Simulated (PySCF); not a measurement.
## SMILES FC=C=C=C=C(F)C(F)(F)F, C6HF5

Molfile (atoms numbered from 1):
```
C6HF5
     RDKit          3D

 12 11  0  0  0  0  0  0  0  0999 V2000
    4.3086    0.5424   -0.9352 F   0  0  0  0  0  0  0  0  0  0  0  0
    3.5211    0.5093    0.1263 C   0  0  0  0  0  0  0  0  0  0  0  0
    2.2559    0.1464    0.0713 C   0  0  0  0  0  0  0  0  0  0  0  0
    1.0232   -0.1940    0.0720 C   0  0  0  0  0  0  0  0  0  0  0  0
   -0.2119   -0.5305    0.0712 C   0  0  0  0  0  0  0  0  0  0  0  0
   -1.4916   -0.8285    0.0591 C   0  0  0  0  0  0  0  0  0  0  0  0
   -1.9642   -2.0560    0.2320 F   0  0  0  0  0  0  0  0  0  0  0  0
   -2.6033    0.1722   -0.1466 C   0  0  0  0  0  0  0  0  0  0  0  0
   -3.3335   -0.1549   -1.2108 F   0  0  0  0  0  0  0  0  0  0  0  0
   -3.4147    0.1875    0.9098 F   0  0  0  0  0  0  0  0  0  0  0  0
   -2.1167    1.3916   -0.3245 F   0  0  0  0  0  0  0  0  0  0  0  0
    4.0268    0.8136    1.0495 H   0  0  0  0  0  0  0  0  0  0  0  0
  1  2  1  0
  2  3  2  0
  3  4  2  0
  4  5  2  0
  5  6  2  0
  6  7  1  0
  6  8  1  0
  8  9  1  0
  8 10  1  0
  8 11  1  0
  2 12  1  0
M  END
```

The calculation used TDDFT CAM-B3LYP/aug-cc-pVDZ circular dichroism and optical rotation, one conformer, gas phase in PySCF 2.14.0. Geometry: PBE0-D3(BJ)/def2-SVP.

No stereocentre is labelled: unless the shape is locked (an allene, a helicene, a hindered biaryl), the mirror image is equally populated and a measured rotation or CD is zero.

Problem. What is the specific rotation at 633, 589.3, 546, 436, 405 nm?

Solution. [α] in deg dm⁻¹ (g/mL)⁻¹:
| λ (nm) | origin-invariant length gauge | modified velocity gauge | length gauge (centre of mass) | isotropic polarisability (au) |
| --- | --- | --- | --- | --- |
| 633 | -38.9 | -33.3 | -37.3 | 104.7 |
| 589.3 | -47.5 | -40.6 | -45.6 | 105.7 |
| 546 | -59.6 | -50.8 | -57.4 | 107.1 |
| 436 | -136.7 | -115.0 | -132.8 | 113.2 |
| 405 | -201.2 | -168.5 | -196.5 | 116.3 |

The shortest wavelength is close to the first absorption, where this undamped response comes out too large.

Problem. And for the mirror image at 589.3 nm?

Solution. +47.5 deg dm⁻¹ (g/mL)⁻¹ (origin-invariant length gauge): the same size and the opposite sign.

Problem. What is the molar rotation [Φ] = [α]·M/100 of the geometry above at 589.3 nm?

Solution. With M = 168.07 g/mol, -79.8 deg cm² dmol⁻¹ (origin-invariant length gauge).

The first excitation lies at 3.58 eV (346 nm) with R = -0.5 × 10⁻⁴⁰ esu² cm² (velocity form).

The PySCF run behind this (12 atoms in its input) took 2 min of wall time on one thread of Intel Xeon Platinum 8488C, with a peak memory of 1.2 GiB. The host was shared with other jobs, which can slow a run.
